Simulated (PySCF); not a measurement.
I, charge -1, singlet (all electrons, no relativity); WB97X/6-311G** in PySCF.

Starting point, a job that works:

PySCF was given this input:
```python
from pyscf import gto, scf, dft

mol = gto.M(
    atom='''
I     0.000000    0.000000    0.000000
''',
    basis='6-311g**',
    charge=-1,
    spin=0,
    verbose=4,
)

mf = dft.RKS(mol)
mf.xc = 'wb97x'
mf.kernel()
mf.analyze()
```

It converges to -6919.70379 Eh.

Edit:
```diff
 mf = dft.RKS(mol)
-mf.xc = 'wb97x'
+mf.xc = 'w97x'
 mf.kernel()
```

What happens when this is run?

The functional is misspelt as w97x. The program stops before any SCF cycle: `KeyError: "LibXCFunctional: name 'W97X' not found."`.

Edit:
```diff
     basis='6-311g**',
-    charge=-1,
     spin=0,
```

Predict the outcome of the edited job.

The charge was left out. The program stops before any SCF cycle: `RuntimeError: Electron number 53 and spin 0 are not consistent`.

Edit:
```diff
 ''',
-    basis='6-311g**',
+    basis='6-131g**',
     charge=-1,
```

What does the program do after this edit?

The basis name is misspelt as 6-131g**. The program stops before any SCF cycle: `pyscf.lib.exceptions.BasisNotFoundError: 6-131g**`.
